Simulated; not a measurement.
Values are calculated unless marked as measured or tabulated.
All-electron atom: Lr LXXXVII in [Ne] 3s2 3p5.

Code: a radial shooting solver on a logarithmic mesh with Libxc functionals. Model: non-relativistic Kohn-Sham, TPSS, spin-polarised, spherical densities, point nucleus; open shells are filled with parallel spins first (spin-orbit coupling, left out, can overturn this in heavy ions); meta-GGA in the generalised Kohn-Sham scheme; relativity is left out, which matters for an element this heavy.

Energy parts (hartree):
part                       energy
total                 -23686.4149
kinetic                23685.5927
electron-nucleus      -48980.5266
Hartree                 1830.8256
exchange-correlation    -222.3067

Orbitals (lengths in bohr, moments of r in powers of bohr):
| orbital | occ. | eigenvalue (hartree) | <1/r> |
|---|---|---|---|
| 1s up | 1 | -4966.922 | 102.5 |
| 1s down | 1 | -4966.737 | 102.5 |
| 2s up | 1 | -1114.403 | 24.68 |
| 2s down | 1 | -1114.313 | 24.68 |
| 2p up | 3 | -1093.713 | 24.66 |
| 2p down | 3 | -1093.540 | 24.66 |
| 3s up | 1 | -463.7160 | 10.51 |
| 3s down | 1 | -463.2016 | 10.50 |
| 3p up | 3 | -455.4116 | 10.46 |
| 3p down | 2 | -454.8794 | 10.46 |

The highest occupied level is 3p down at -12377.9 eV. The electron density at the nucleus is 7.9e+05 e/bohr^3. Summed over all electrons, <r^2> = 0.1744 bohr^2, which gives a Langevin (diamagnetic) susceptibility term of -0.138 x 10^-6 cm^3/mol. The spin density at the nucleus is 11.44 e/bohr^3 (1s -7.48, 2s 2.67, 3s 16.24). Spin moment in Bohr magnetons: 1. Virial ratio -V/T = 2.00003. The density falls to 0.001 e/bohr^3 at r = 0.43 bohr. For comparison, the ionisation energy in NIST's Atomic Spectra Database is 12890 eV (theoretical). In exact Kohn-Sham theory the highest level is minus the ionisation energy, but local and semilocal functionals leave it too shallow, through self-interaction and a potential that decays too fast; potentials with the right tail come closer.

The run behind this needed 0.08 s of wall time on one thread (processor not recorded).
